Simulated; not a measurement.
Species: Al+. Configuration: [Ne] 3s2 (the NIST ground configuration). All-electron calculation, scalar-relativistic Kohn-Sham, LDA (Slater exchange, VWN5 correlation), spin-polarised, spherical densities, finite nucleus; Fermi nuclear charge, rms radius 3.061 fm. Program: a radial shooting solver on a logarithmic mesh with Libxc functionals.

Local quantities along the radius. ELF = 1/(1 + alpha^2) is the electron localisation function; alpha = (tau - tau_W)/tau_unif compares the Pauli kinetic energy density with that of the uniform gas (summed over spins); 4 pi r^2 rho is in e/bohr; r v_xc is r times the local exchange-correlation potential of spin up (hartree bohr); -r V(r) is the screened charge that the Kohn-Sham potential of spin up presents (atomic units). tau is taken from the large components.

| r (bohr) | ELF | alpha | 4 pi r^2 rho | r v_xc | -r V(r) |
|---|---|---|---|---|---|
| 0.008103 | 1.000 | 0.009035 | 0.9530 | -0.08491 | 12.73 |
| 0.01038 | 1.000 | 0.009752 | 1.472 | -0.1066 | 12.65 |
| 0.01341 | 1.000 | 0.01082 | 2.265 | -0.1341 | 12.55 |
| 0.01719 | 1.000 | 0.01235 | 3.365 | -0.1663 | 12.42 |
| 0.02203 | 1.000 | 0.01466 | 4.865 | -0.2043 | 12.25 |
| 0.02823 | 1.000 | 0.01829 | 6.792 | -0.2482 | 12.05 |
| 0.03617 | 0.999 | 0.02433 | 9.071 | -0.2972 | 11.79 |
| 0.04635 | 0.999 | 0.03511 | 11.45 | -0.3493 | 11.47 |
| 0.0594 | 0.997 | 0.05619 | 13.47 | -0.4011 | 11.08 |
| 0.07612 | 0.990 | 0.1021 | 14.51 | -0.4477 | 10.62 |
| 0.09754 | 0.956 | 0.2146 | 14.09 | -0.4830 | 10.08 |
| 0.126 | 0.781 | 0.5289 | 12.18 | -0.5034 | 9.434 |
| 0.1615 | 0.388 | 1.256 | 9.868 | -0.5126 | 8.724 |
| 0.2069 | 0.199 | 2.006 | 8.584 | -0.5347 | 7.936 |
| 0.2651 | 0.302 | 1.521 | 9.276 | -0.5986 | 7.089 |
| 0.3398 | 0.621 | 0.7816 | 11.30 | -0.6966 | 6.194 |
| 0.4354 | 0.817 | 0.4737 | 12.63 | -0.7890 | 5.282 |
| 0.5579 | 0.867 | 0.3921 | 11.57 | -0.8386 | 4.421 |
| 0.715 | 0.834 | 0.4462 | 8.244 | -0.8238 | 3.680 |
| 0.9162 | 0.614 | 0.7923 | 4.488 | -0.7451 | 3.078 |
| 1.184 | 0.154 | 2.346 | 1.998 | -0.6375 | 2.578 |
| 1.517 | 0.101 | 2.979 | 1.191 | -0.5977 | 2.228 |
| 1.944 | 0.653 | 0.7291 | 1.067 | -0.6365 | 2.000 |
| 2.491 | 0.989 | 0.1044 | 0.8474 | -0.6540 | 1.819 |
| 3.192 | 1.000 | 0.01448 | 0.4504 | -0.5964 | 1.650 |
| 4.09 | 1.000 | 0.001947 | 0.1433 | -0.4676 | 1.479 |
| 5.241 | 1.000 | 0.0002298 | 0.02447 | -0.3049 | 1.306 |
| 6.716 | 1.000 | 0.00002079 | 0.001965 | -0.1570 | 1.157 |

On this mesh the ELF has minima near r = 0.21, 1.3 bohr, which separate the shells, and maxima near 0.56 (0.87).

Cost: the calculation behind this took 0.19 s on one thread of Intel Xeon Platinum 8259CL. The host was shared with other jobs.
